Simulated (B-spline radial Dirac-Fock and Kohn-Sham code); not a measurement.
Fm⁸⁶⁺: scattering cross sections and density moments

System: Fm⁸⁶⁺, 1s2 2s2 2p6 3s2 3p2.

Method: configuration-average Dirac-Fock orbitals. Computed with an atomic code on a B-spline grid.

```
Sum of ⟨r⟩                          : 0.8904 bohr
Sum of ⟨r²⟩                         : 0.09205 bohr²
Sum of ⟨1/r⟩                        : 591.40 per bohr
Langevin diamagnetic susceptibility : -0.0729 × 10⁻⁶ cm³/mol
Lamb shielding (α²/3)Σ⟨1/r⟩         : 10500 ppm
```

Coherent scattering is the Thomson cross section weighted by f₀², without anomalous dispersion; incoherent scattering is Klein-Nishina weighted by S. The Lamb formula is the non-relativistic shielding expression. Electron correlation is left out. A dash stands where the photon energy is too low for the impulse approximation behind that column.

```csv
hν (keV),coherent (b),incoherent (b),incoherent per electron (b)
1,130.3,–,–
5,129.4,–,–
8.0478,127.8,–,–
10,126.4,–,–
20,115.9,–,–
30,102.0,–,–
100,38.64,3.180,0.227
1000,0.9586,2.766,0.198
```

Incoherent scattering overtakes coherent scattering between 100 and 1000 keV.
